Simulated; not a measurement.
Mg2+, multiplicity 2 (lowest of 2S+1 = 2, 4 at CCSD(T)/def2-TZVPP on PBE0 minima; our sources give no spin for the ground state, which may be another), most abundant isotopes (23.9850 and 23.9850 u). Constants from fifth-degree fits in 1/R to seven points on the lowest solution found; no spin–orbit coupling, no relativity up to Kr; ω_e x_e and α_e move by some per cent with the fit.

Correlated levels freeze the inner cores; with def2 sets outer-core shells near the valence are correlated too.

Programs: an electronic-structure code (Gaussian basis) for Hartree–Fock, density functionals and correlated methods.

```csv
level,r_e (Å),ω_e (cm⁻¹),ω_e x_e (cm⁻¹),α_e (cm⁻¹)
PBE/def2-TZVPP,3.0519,196.8,1.53,0.00146
CCSD(T)/def2-QZVPP,3.0109,219.4,1.22,0.00114
```

Question: Derive the rotational constants, the centrifugal constant, the fundamental, the zero-point energy and the force constant.

Answer: 
μ = 11.99252 u.
- PBE/def2-TZVPP: B_e = 16.8576/(μ r_e²) = 0.15092 cm⁻¹; B₀ = B_e − α_e/2 = 0.15019 cm⁻¹; D = 4B_e³/ω_e² = 3.55e-07 cm⁻¹; fundamental ω_e − 2ω_e x_e = 194 cm⁻¹; zero-point energy ω_e/2 − ω_e x_e/4 = 98 cm⁻¹; k = μ(2πcω_e)² = 27.4 N/m
- CCSD(T)/def2-QZVPP: B_e = 16.8576/(μ r_e²) = 0.15506 cm⁻¹; B₀ = B_e − α_e/2 = 0.15449 cm⁻¹; D = 4B_e³/ω_e² = 3.10e-07 cm⁻¹; fundamental ω_e − 2ω_e x_e = 217 cm⁻¹; zero-point energy ω_e/2 − ω_e x_e/4 = 109 cm⁻¹; k = μ(2πcω_e)² = 34.0 N/m

Doubts at one or more of the structures used: a spin-contaminated determinant (CCSD(T)/def2-QZVPP).

The program is an electronic-structure code.
